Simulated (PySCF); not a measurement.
PySCF input file for Si(OH)3(PH2) (H5O3PSi), SMILES O[Si](O)(O)P, PBE/def2-TZVP. The structure is a stationary point at B3LYP-D3(BJ)/def2-SVP. The structure was generated by enumeration, and PubChem lists no compound with its InChIKey, so it may never have been made. Other conformers were not sampled.

```python
import numpy as np
from pyscf import gto, scf, dft, lo
from pyscf.data import radii
from pyscf.prop.polarizability import rks as pol

mol = gto.M(
    atom='''
    O    -0.59876118   -0.30051335    1.67516201
    Si   -0.34630143   -0.16412783    0.04375628
    O    -1.49807191    0.75120050   -0.73518945
    O    -0.48513522   -1.68269476   -0.60370681
    P     1.69792152    0.73762812   -0.29766401
    H    -1.30118459   -0.91323624    1.93151169
    H    -1.55952420    1.68423330   -0.49990481
    H    -0.73830321   -1.72922303   -1.53335664
    H     2.26149791    0.10944388    0.85399035
    H     1.37265766    1.93821098    0.41000582
    ''',
    basis='def2-TZVP',
    charge=0,
    spin=0,
    max_memory=1600,
    verbose=4,
)
mf = dft.RKS(mol, xc='pbe').density_fit(auxbasis='def2-universal-jkfit')
mf.grids.level = 3
mf.conv_tol = 1e-10
mf.max_cycle = 100
mf.kernel()
mf.analyze()

# [left out here: the lines that compute and print the populations, bond orders and multipoles]
```

Program output:

```
PySCF version 2.14.0

[INPUT] verbose = 4
[INPUT] num. atoms = 10
[INPUT] num. electrons = 58
[INPUT] charge = 0
[INPUT] spin (= nelec alpha-beta = 2S) = 0
[INPUT] symmetry False subgroup None
[INPUT] Mole.unit = angstrom
[INPUT] Symbol           X                Y                Z      unit          X                Y                Z       unit  Magmom
[INPUT]  1 O     -0.598761180000  -0.300513350000   1.675162010000 AA   -1.131494644221  -0.567887928276   3.165597413176 Bohr   0.0
[INPUT]  2 Si    -0.346301430000  -0.164127830000   0.043756280000 AA   -0.654414859245  -0.310156648119   0.082687385430 Bohr   0.0
[INPUT]  3 O     -1.498071910000   0.751200500000  -0.735189450000 AA   -2.830945624804   1.419563209636  -1.389306710170 Bohr   0.0
[INPUT]  4 O     -0.485135220000  -1.682694760000  -0.603706810000 AA   -0.916772699181  -3.179832247641  -1.140840530435 Bohr   0.0
[INPUT]  5 P      1.697921520000   0.737628120000  -0.297664010000 AA    3.208606653805   1.393915128578  -0.562503456040 Bohr   0.0
[INPUT]  6 H     -1.301184590000  -0.913236240000   1.931511690000 AA   -2.458882512604  -1.725766380628   3.650028100496 Bohr   0.0
[INPUT]  7 H     -1.559524200000   1.684233300000  -0.499904810000 AA   -2.947073622631   3.182739666872  -0.944683179253 Bohr   0.0
[INPUT]  8 H     -0.738303210000  -1.729223030000  -1.533356640000 AA   -1.395190863787  -3.267757934991  -2.897624100883 Bohr   0.0
[INPUT]  9 H      2.261497910000   0.109443880000   0.853990350000 AA    4.273611681176   0.206818959210   1.613807874521 Bohr   0.0
[INPUT] 10 H      1.372657660000   1.938210980000   0.410005820000 AA    2.593947040186   3.662687923825   0.774798709278 Bohr   0.0

nuclear repulsion = 315.796911387664
number of shells = 79
number of NR pGTOs = 304
number of NR cGTOs = 197
basis = def2-TZVP
ecp = {}


[settings echo left out]
init E= -859.591761511995
  HOMO = -0.286848688517459  LUMO = -0.0564126742983107  gap/eV = 6.27048
cycle= 1 E= -858.933896860188  delta_E= 0.658  |g|= 1.39  |ddm|= 2.49
  HOMO = -0.0782410499140573  LUMO = 0.000642049635811866  gap/eV = 2.14652
cycle= 2 E= -857.65055169248  delta_E= 1.28  |g|= 2.88  |ddm|= 2.99
  HOMO = -0.209729151556814  LUMO = -0.0246503610744579  gap/eV = 5.03625
cycle= 3 E= -859.252731620706  delta_E= -1.6  |g|= 0.199  |ddm|= 2.47
  HOMO = -0.251748797881373  LUMO = -0.0278820196722693  gap/eV = 6.09173
cycle= 4 E= -859.260395836648  delta_E= -0.00766  |g|= 0.133  |ddm|= 0.338
  HOMO = -0.238410033338644  LUMO = -0.0198989368578316  gap/eV = 5.94599
cycle= 5 E= -859.264362510025  delta_E= -0.00397  |g|= 0.0441  |ddm|= 0.125
  HOMO = -0.235414254239045  LUMO = -0.0190724189437302  gap/eV = 5.88696
cycle= 6 E= -859.264683494713  delta_E= -0.000321  |g|= 0.0169  |ddm|= 0.035
  HOMO = -0.235827696096575  LUMO = -0.0192683864315826  gap/eV = 5.89288
cycle= 7 E= -859.26473125643  delta_E= -4.78e-05  |g|= 0.00328  |ddm|= 0.0118
  HOMO = -0.23574824179501  LUMO = -0.0193844199529564  gap/eV = 5.88756
cycle= 8 E= -859.264734122581  delta_E= -2.87e-06  |g|= 0.00112  |ddm|= 0.00394
  HOMO = -0.235753034468093  LUMO = -0.0193657543427713  gap/eV = 5.88820
cycle= 9 E= -859.264734386264  delta_E= -2.64e-07  |g|= 0.000474  |ddm|= 0.00102
  HOMO = -0.235766421753433  LUMO = -0.0193667868348353  gap/eV = 5.88853
cycle= 10 E= -859.264734431475  delta_E= -4.52e-08  |g|= 0.000122  |ddm|= 0.000361
  HOMO = -0.235772351735791  LUMO = -0.0193722214258795  gap/eV = 5.88855
cycle= 11 E= -859.264734432791  delta_E= -1.32e-09  |g|= 7.37e-05  |ddm|= 0.000143
  HOMO = -0.235768854231032  LUMO = -0.0193700845351889  gap/eV = 5.88851
cycle= 12 E= -859.264734434423  delta_E= -1.63e-09  |g|= 8.84e-06  |ddm|= 7.68e-05
  HOMO = -0.235767654167474  LUMO = -0.0193699158640341  gap/eV = 5.88848
cycle= 13 E= -859.264734434442  delta_E= -1.89e-11  |g|= 4.3e-06  |ddm|= 1.15e-05
  HOMO = -0.235768728319131  LUMO = -0.0193699043997339  gap/eV = 5.88851
Extra cycle  E= -859.264734434431  delta_E= 1.07e-11  |g|= 7.89e-06  |ddm|= 1.07e-05
converged SCF energy = -859.264734434431
**** SCF Summaries ****
Total Energy =                        -859.264734434431148
Nuclear Repulsion Energy =             315.796911387663840
One-electron Energy =                -1817.452944747875563
Two-electron Energy =                  642.391298925780575
Two-electron Coulomb Energy =          713.777061065159842
DFT Exchange-Correlation Energy =      -71.385762139379239
HOMO-LUMO gap [eV] =                     5.888511931944726
**** MO energy ****
MO #1   energy= -76.2876299961297  occ= 2
MO #2   energy= -65.4506238136511  occ= 2
MO #3   energy= -18.7592473303205  occ= 2
MO #4   energy= -18.7573481331493  occ= 2
MO #5   energy= -18.7547882464006  occ= 2
MO #6   energy= -6.29315713500346  occ= 2
MO #7   energy= -5.08858420121459  occ= 2
MO #8   energy= -4.50988553582779  occ= 2
MO #9   energy= -4.50861255986173  occ= 2
MO #10  energy= -4.50539055998826  occ= 2
MO #11  energy= -3.49950221370023  occ= 2
[...]
pop of  0 O 4dyz          0.00031
pop of  0 O 4dz^2         0.00061
pop of  0 O 4dxz          0.00029
pop of  0 O 4dx2-y2       0.00006
pop of  0 O 4f-3          0.00024
pop of  0 O 4f-2          0.00019
pop of  0 O 4f-1          0.00010
pop of  0 O 4f+0          0.00032
pop of  0 O 4f+1          0.00014
pop of  0 O 4f+2          0.00005
pop of  0 O 4f+3          0.00015
pop of  1 Si 1s           1.99998
pop of  1 Si 2s           1.99959
pop of  1 Si 3s           0.85187
pop of  1 Si 4s           0.00635
pop of  1 Si 5s           0.00056
pop of  1 Si 2px          1.99981
pop of  1 Si 2py          1.99980
pop of  1 Si 2pz          1.99980
pop of  1 Si 3px          0.65935
pop of  1 Si 3py          0.53088
pop of  1 Si 3pz          0.51852
pop of  1 Si 4px          0.01379
pop of  1 Si 4py          0.00955
pop of  1 Si 4pz          0.01083
pop of  1 Si 5px          0.00103
pop of  1 Si 5py          0.00223
pop of  1 Si 5pz          0.00253
pop of  1 Si 6px          0.00012
pop of  1 Si 6py          0.00024
pop of  1 Si 6pz          0.00028
pop of  1 Si 3dxy         0.01713
pop of  1 Si 3dyz         0.01638
pop of  1 Si 3dz^2        0.01453
pop of  1 Si 3dxz         0.01361
pop of  1 Si 3dx2-y2      0.01387
pop of  1 Si 4dxy         0.00329
pop of  1 Si 4dyz         0.00352
pop of  1 Si 4dz^2        0.00426
pop of  1 Si 4dxz         0.00279
pop of  1 Si 4dx2-y2      0.00305
pop of  1 Si 4f-3         0.00095
pop of  1 Si 4f-2         0.00067
pop of  1 Si 4f-1         0.00162
pop of  1 Si 4f+0         0.00110
pop of  1 Si 4f+1         0.00072
pop of  1 Si 4f+2         0.00038
pop of  1 Si 4f+3         0.00086
pop of  2 O 1s            1.99993
pop of  2 O 2s            1.64616
pop of  2 O 3s            0.00380
pop of  2 O 4s            0.00121
pop of  2 O 5s            0.00014
pop of  2 O 2px           1.78533
pop of  2 O 2py           1.45069
pop of  2 O 2pz           1.82242
pop of  2 O 3px           0.00597
pop of  2 O 3py           0.00422
pop of  2 O 3pz           0.00461
pop of  2 O 4px           0.00079
pop of  2 O 4py           0.00060
pop of  2 O 4pz           0.00065
pop of  2 O 3dxy          0.00170
pop of  2 O 3dyz          0.00210
pop of  2 O 3dz^2         0.00222
pop of  2 O 3dxz          0.00314
pop of  2 O 3dx2-y2       0.00276
pop of  2 O 4dxy          0.00028
pop of  2 O 4dyz          0.00020
pop of  2 O 4dz^2         0.00027
pop of  2 O 4dxz          0.00046
pop of  2 O 4dx2-y2       0.00022
pop of  2 O 4f-3          0.00041
pop of  2 O 4f-2          0.00015
pop of  2 O 4f-1          0.00015
pop of  2 O 4f+0          0.00017
pop of  2 O 4f+1          0.00007
pop of  2 O 4f+2          0.00011
pop of  2 O 4f+3          0.00014
pop of  3 O 1s            1.99993
pop of  3 O 2s            1.64128
pop of  3 O 3s            0.00327
pop of  3 O 4s            0.00116
pop of  3 O 5s            0.00012
pop of  3 O 2px           1.84557
pop of  3 O 2py           1.72610
pop of  3 O 2pz           1.48680
pop of  3 O 3px           0.00680
pop of  3 O 3py           0.00395
pop of  3 O 3pz           0.00400
pop of  3 O 4px           0.00023
pop of  3 O 4py           0.00124
pop of  3 O 4pz           0.00041
pop of  3 O 3dxy          0.00215
pop of  3 O 3dyz          0.00239
pop of  3 O 3dz^2         0.00336
pop of  3 O 3dxz          0.00097
pop of  3 O 3dx2-y2       0.00351
pop of  3 O 4dxy          0.00032
pop of  3 O 4dyz          0.00036
pop of  3 O 4dz^2         0.00021
pop of  3 O 4dxz          0.00006
pop of  3 O 4dx2-y2       0.00052
pop of  3 O 4f-3          0.00014
pop of  3 O 4f-2          0.00007
pop of  3 O 4f-1          0.00009
pop of  3 O 4f+0          0.00040
pop of  3 O 4f+1          0.00024
pop of  3 O 4f+2          0.00017
pop of  3 O 4f+3          0.00008
pop of  4 P 1s            1.99997
pop of  4 P 2s            1.99819
pop of  4 P 3s            1.62072
pop of  4 P 4s            0.00324
pop of  4 P 5s            0.00032
pop of  4 P 2px           1.99977
pop of  4 P 2py           1.99975
pop of  4 P 2pz           1.99979
pop of  4 P 3px           1.19034
pop of  4 P 3py           0.98267
pop of  4 P 3pz           1.36259
pop of  4 P 4px           0.00499
pop of  4 P 4py           0.00841
pop of  4 P 4pz           0.00364
pop of  4 P 5px           0.00079
pop of  4 P 5py           0.00060
pop of  4 P 5pz           0.00041
pop of  4 P 6px           0.00027
pop of  4 P 6py           0.00012
pop of  4 P 6pz           0.00022
pop of  4 P 3dxy          0.00577
pop of  4 P 3dyz          0.00869
pop of  4 P 3dz^2         0.00662
pop of  4 P 3dxz          0.00701
pop of  4 P 3dx2-y2       0.00558
pop of  4 P 4dxy          0.00045
pop of  4 P 4dyz          0.00086
pop of  4 P 4dz^2         0.00029
pop of  4 P 4dxz          0.00089
pop of  4 P 4dx2-y2       0.00086
pop of  4 P 4f-3          0.00068
pop of  4 P 4f-2          0.00022
pop of  4 P 4f-1          0.00008
pop of  4 P 4f+0          0.00026
pop of  4 P 4f+1          0.00061
pop of  4 P 4f+2          0.00013
pop of  4 P 4f+3          0.00015
pop of  5 H 1s            0.63258
pop of  5 H 2s            0.00699
pop of  5 H 3s            0.00609
pop of  5 H 2px           0.00115
pop of  5 H 2py           0.00130
pop of  5 H 2pz           0.00121
pop of  6 H 1s            0.62974
pop of  6 H 2s            0.00671
pop of  6 H 3s            0.00619
pop of  6 H 2px           0.00147
pop of  6 H 2py           0.00069
pop of  6 H 2pz           0.00153
pop of  7 H 1s            0.62613
pop of  7 H 2s            0.00704
pop of  7 H 3s            0.00619
pop of  7 H 2px           0.00155
pop of  7 H 2py           0.00133
pop of  7 H 2pz           0.00076
pop of  8 H 1s            0.94733
pop of  8 H 2s            0.00518
pop of  8 H 3s            0.00118
pop of  8 H 2px           0.00076
pop of  8 H 2py           0.00072
pop of  8 H 2pz           0.00263
pop of  9 H 1s            0.96156
pop of  9 H 2s            0.00443
pop of  9 H 3s            0.00113
pop of  9 H 2px           0.00049
pop of  9 H 2py           0.00233
pop of  9 H 2pz           0.00130
 [note: PySCF takes these on meta-Lowdin orbitals]
 ** Mulliken atomic charges  **
charge of    0O =     -0.73356
charge of    1Si =      1.29418
charge of    2O =     -0.74108
charge of    3O =     -0.73591
charge of    4P =     -0.21594
charge of    5H =      0.35067
charge of    6H =      0.35368
charge of    7H =      0.35700
charge of    8H =      0.04220
charge of    9H =      0.02876
Dipole moment(X, Y, Z, Debye): -1.24500,  0.61201, -0.11383
Mulliken charges [-0.4635  0.5721 -0.4683 -0.4753 -0.2869  0.3167  0.3135  0.3186  0.0969
  0.0762] spin [0. 0. 0. 0. 0. 0. 0. 0. 0. 0.]
lowdin charges [-0.0978 -0.3725 -0.1038 -0.0924  0.0659  0.18    0.1761  0.1815  0.0349
  0.028 ] spin [0. 0. 0. 0. 0. 0. 0. 0. 0. 0.]
meta_lowdin charges [-0.7336  1.2942 -0.7411 -0.7359 -0.2159  0.3507  0.3537  0.357   0.0422
  0.0288] spin [0. 0. 0. 0. 0. 0. 0. 0. 0. 0.]
IAO charges [-0.7807  1.3918 -0.7895 -0.7865 -0.1731  0.3678  0.3718  0.3752  0.019
  0.0043] spin [0. 0. 0. 0. 0. 0. 0. 0. 0. 0.]
bond order O1-Si2: Mayer 1.256, Wiberg (Lowdin) 1.684
bond order Si2-O3: Mayer 1.206, Wiberg (Lowdin) 1.666
bond order Si2-O4: Mayer 1.229, Wiberg (Lowdin) 1.675
bond order Si2-P5: Mayer 1.031, Wiberg (Lowdin) 1.300
bond order O1-H6: Mayer 0.874, Wiberg (Lowdin) 1.008
bond order Si2-H6: Mayer 0.031, Wiberg (Lowdin) 0.111
bond order Si2-H7: Mayer 0.031, Wiberg (Lowdin) 0.106
bond order O3-H7: Mayer 0.879, Wiberg (Lowdin) 1.019
bond order Si2-H8: Mayer 0.032, Wiberg (Lowdin) 0.108
bond order O4-H8: Mayer 0.875, Wiberg (Lowdin) 1.014
bond order P5-H9: Mayer 0.942, Wiberg (Lowdin) 0.969
bond order P5-H10: Mayer 0.935, Wiberg (Lowdin) 0.966
dipole / D [-1.245   0.612  -0.1138] traceless quadrupole (Buckingham) / D A [[-2.3538 -0.415  -0.2687]
 [-0.415   3.3938  1.2569]
 [-0.2687  1.2569 -1.0401]]
ESP charges [-0.754   0.9144 -0.7157 -0.6584 -0.3439  0.468   0.4384  0.4343  0.1307
  0.0861]
Isotropic polarizability 62.4747202549
Polarizability anisotropy 11.4713999091
 [note: both in bohr^3. PySCF takes this anisotropy from the diagonal elements only, so it depends on the orientation; the off-diagonal elements (here xy = 6.11, xz = -1.48, yz = -0.74) make the full, rotation-invariant anisotropy larger]
```

The run converged.

Cost: very roughly 2.2 core-minutes.
